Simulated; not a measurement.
Calculated with an electronic-structure code (gas phase, PBE0-D4/def2-TZVP geometries, no zero-point term in ΔE). CCSD(T)/CBS adds triple-zeta CCSD(T) − MP2 to the extrapolated MP2 energy (def2 sets, frozen cores). This one scheme is used for every species. Functionals use def2-TZVPP. B3LYP here is the variant with VWN-RPA as its local correlation; programs differ in this. Each species was taken in one conformer, which may not be the lowest.

Reaction (ligand exchange at a B–N bond): `CB(N)Cl` + silanol → `CB(Cl)O[SiH3]` + NH₃

Q: Is it downhill or uphill in electronic energy at CCSD(T)/CBS, and by how much? (An estimate is asked.)

A: Computed: Downhill: ΔE = -14.0 kJ/mol.

Q: What do these levels give: LDA (SPW92), CAM-B3LYP-D4, BLYP, r2SCAN, PBE0, B3LYP, r2SCANh, LC-ωPBE, RPA@PBE/def2-TZVPP, CCSD(T)/def2-SVP, MP2/def2-QZVPP, SCS-MP2/def2-QZVPP? (Estimate.)

A: The calculation gave: LDA (SPW92) -4.6, CAM-B3LYP-D4 -12.3, BLYP -8.1, r2SCAN -11.5, PBE0 -6.3, B3LYP -8.6, r2SCANh -11.1, LC-ωPBE -5.8, RPA@PBE/def2-TZVPP -14.9, CCSD(T)/def2-SVP -18.0, MP2/def2-QZVPP -12.7, SCS-MP2/def2-QZVPP -13.2 kJ/mol.

Largest T1 diagnostic among the species: 0.012.

At CCSD(T), def2-SVP lies −4.0 kJ/mol from the extrapolated value and def2-TZVPP +0.0 kJ/mol. The D4 term adds −5.5 kJ/mol with B3LYP and −3.2 kJ/mol with PBE0; it sums over pairs of atoms, weighted by their polarisabilities, and B3LYP, whose exchange is more repulsive, gets the larger term.

Wall-clock times of runs on species here (4 to 11 atoms): LC-wPBE/def2-TZVPP single point (2 runs), 0.75 to 2.1 s each on 2 threads; PBE0-D4/def2-TZVP vibrational analysis (4 runs), 7.5 s to 2.5 min each on 2 to 4 threads. The processor was AMD EPYC 7R13 (where recorded). Some hosts were shared, so the times are rough. The program was a development build.
